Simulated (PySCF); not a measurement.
Nuclear quadrupole coupling in `N[Si@@]1(O[SiH3])CCOC(=O)C1`

C4H11NO3Si2.
Cartesian coordinates in Å at the GFN2-xTB level; atoms count from 1:
```
atom  x, y, z in Å
N1     0.4674    2.0290   -0.2360
Si2    0.2801    0.3227   -0.1198
O3     1.7339   -0.3843   -0.1679
Si4    3.3481   -0.3365    0.0157
C5    -0.6823   -0.1116    1.4651
C6    -1.9350   -0.8887    1.0655
O7    -2.7056   -0.2170    0.0826
C8    -2.2014    0.0302   -1.1416
O9    -2.8490    0.6969   -1.9064
C10   -0.8326   -0.4901   -1.4405
H11    1.2260    2.3967   -0.7869
H12   -0.3516    2.6066   -0.3407
H13    3.6530    0.3495    1.2686
H14    3.8928    0.3891   -1.1313
H15    3.7191   -1.7475    0.0260
H16   -0.1059   -0.7203    2.1582
H17   -0.9827    0.7897    1.9963
H18   -1.6647   -1.8900    0.7100
H19   -2.6203   -0.9989    1.9104
H20   -0.8139   -1.5744   -1.3412
H21   -0.5842   -0.2343   -2.4677
```

Field gradients from the PBE0/pcSseg-1 density (PySCF, non-relativistic), principal values in atomic units, ordered |Vxx| ≤ |Vyy| ≤ |Vzz|:

| atom | Vxx | Vyy | Vzz |
| --- | --- | --- | --- |
| N1 | 0.3063 | 0.6169 | -0.9232 |
| O3 | -0.4682 | -0.5998 | 1.0680 |
| O7 | -0.5534 | -1.2151 | 1.7685 |
| O9 | 0.6954 | 0.9924 | -1.6878 |

Task: Find the asymmetry η = (Vxx − Vyy)/Vzz and the couplings χ = eQV/h (234.96 MHz × Q in barn × V in au), with Q(14N) = 0.02044 b, Q(17O) = −0.0256 b.

Result: 
| atom | environment | nucleus | η | χzz (MHz) | χxx (MHz) | χyy (MHz) |
| --- | --- | --- | --- | --- | --- | --- |
| N1 | silicon-bound nitrogen | 14N | 0.34 | -4.434 | 1.471 | 2.963 |
| O3 | siloxane oxygen | 17O | 0.12 | -6.42 | 2.82 | 3.61 |
| O7 | ester single-bonded oxygen | 17O | 0.37 | -10.64 | 3.33 | 7.31 |
| O9 | ester carbonyl oxygen | 17O | 0.18 | 10.15 | -4.18 | -5.97 |

Task: What is Vzz at O7 in SI units (1 au = 9.71736 × 10²¹ V/m²)?

Result: 1.7685 au = 17.185 × 10²¹ V/m².

Task: What couplings would deuterons (Q(2H) = 0.00286 b) have in place of the hydrogens, at this geometry?

Result: 
| atom | bonded to | bond length (Å) | Vzz (au) | η | χzz (kHz) |
| --- | --- | --- | --- | --- | --- |
| H11 | N1 | 1.007 | 0.4294 | 0.16 | 289 |
| H12 | N1 | 1.008 | 0.4249 | 0.17 | 286 |
| H13 | Si4 | 1.461 | 0.1608 | 0.03 | 108 |
| H14 | Si4 | 1.462 | 0.1598 | 0.03 | 107 |
| H15 | Si4 | 1.459 | 0.1627 | 0.02 | 109 |
| H16 | C5 | 1.088 | 0.3198 | 0.04 | 215 |
| H17 | C5 | 1.088 | 0.3154 | 0.03 | 212 |
| H18 | C6 | 1.096 | 0.2865 | 0.07 | 193 |
| H19 | C6 | 1.093 | 0.2926 | 0.06 | 197 |
| H20 | C10 | 1.089 | 0.3173 | 0.06 | 213 |
| H21 | C10 | 1.087 | 0.3161 | 0.04 | 212 |

The structure is a single GFN2-xTB conformer in the gas phase; no vibrational or solvent corrections. GFN2-xTB bond lengths can be off by several hundredths of an ångström, more for odd bonds, and the gradients follow them. With a basis this small, the couplings can be 20 % off.

The run behind these numbers computed NMR shieldings as well. Hardware: Arm Neoverse V2, one thread, shared host with 48 logical CPUs at a one-minute load of 22. Cost: 55 s wall, 1.1 GiB resident at most.
